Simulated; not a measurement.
Stepwise reaction of `[CH3][InH2]` with hydrogen sulfide, as a gas-phase model of exchange steps in deposition or etching. ΔE in kJ/mol.

Isolated molecules relaxed with PBE0-D4/def2-TZVP; ΔE leaves out vibrations. CBS: MP2 limit from def2 TZ/QZ plus the TZ coupled-cluster correction, frozen cores. This one scheme is used for every species. Functionals use def2-TZVPP. B3LYP here is the variant with VWN-RPA as its local correlation; programs differ in this. Elements past krypton have def2 core potentials. For In outer-core shells are correlated without core-valence functions, which leaves a few kJ/mol of doubt a bond. One conformer a species, not always the lowest.

| step | reaction | PBE-D4 | B3LYP-D4 | ωB97M-V | CCSD(T)/CBS |
| --- | --- | --- | --- | --- | --- |
| 1 | `[CH3][InH2]` + H₂S → `[CH3][InH][SH]` + H₂ | -90.9 | -87.1 | -83.5 | -92.7 |

Give the row of step 2, `[CH3][InH][SH]` + H₂S → `[CH3][In]([SH])[SH]` + H₂. (An estimate is asked.)

Computed: 
```tsv
step	reaction	PBE-D4	B3LYP-D4	ωB97M-V	CCSD(T)/CBS
2	`[CH3][InH][SH]` + H₂S → `[CH3][In]([SH])[SH]` + H₂	-78.6	-76.2	-72.6	-80.9
```

By hand: ΔE of the 2 steps together at CCSD(T)/CBS.

(-92.7) + (-80.9) = -173.6 kJ/mol, or -86.8 kJ/mol a step.

In ΔE each step is higher than the one before. All are downhill at CCSD(T)/CBS. PBE-D4 differs from CCSD(T)/CBS by 1.8 to 2.3 kJ/mol a step. Isolated molecules leave out the surface, adducts and barriers. Largest T1 diagnostic: 0.013.

Wall times of runs on species here (2 to 9 atoms): PBE-D4/def2-TZVPP single point (5 runs), 0.1 to 2.9 s each; B3LYP-D4/def2-TZVPP single point (5 runs), 0.1 to 6.5 s each; PBE0-D4/def2-TZVP relaxation (5 runs), 0.15 to 27 s each; PBE0-D4/def2-TZVP vibrational analysis (5 runs), 0.15 s to 2.8 min each. They ran on 2 to 4 threads of Intel Xeon Platinum 8375C (where recorded). Some hosts were shared, and the program was a development build.
